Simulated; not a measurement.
Starting geometry of a relaxation: O3Ti2, start arrangement: planar ring, atoms in the order Ti-O-O-O-Ti.

```xyz
5

Ti     1.8499     0.0000     0.0000
O      0.5717     1.7594     0.0000
O     -1.4966     1.0874     0.0000
O     -1.4966    -1.0874     0.0000
Ti     0.5717    -1.7594     0.0000
```
Charge 0, spin multiplicity 1.

The numbers are results of B3LYP (VWN5)-D3(BJ)/def2-TZVP, restricted, not measurements.

After 12 energy evaluations the energy has fallen by 6.32 eV and the atoms rearrange to a network that is planar, 5 bonds (3 O with 2 neighbours, 2 Ti with 2 neighbours). Against the start: Newly counted as bonds: O2–O3 (2.17 → 1.43 Å), O3–O4 (2.17 → 1.43 Å). The end point (C2v): minimum.

Final geometry:
```xyz
5

Ti     1.6611     0.1365     0.0000
O      0.2222     1.2488     0.0000
O     -1.1479     0.8340     0.0000
O     -1.1190    -0.5972     0.0000
Ti     0.3836    -1.6220     0.0000
```

Another start of this set ends 10.97 eV lower at this level (three-dimensional, 7 bonds (3 O with 2 neighbours, 2 Ti with 4 neighbours); D3h). The multiplicity was held at 1; other spin states were not compared, and one may lie lower. Bonds are judged by distance (1.2 times the sum of covalent radii, 1.32 for bridging hydrogen, 1.5 where pieces are held stiffly; atoms across a flat four-ring of two O, N, S or halogen bridges, and doubly bridged s-block atoms, are not joined).
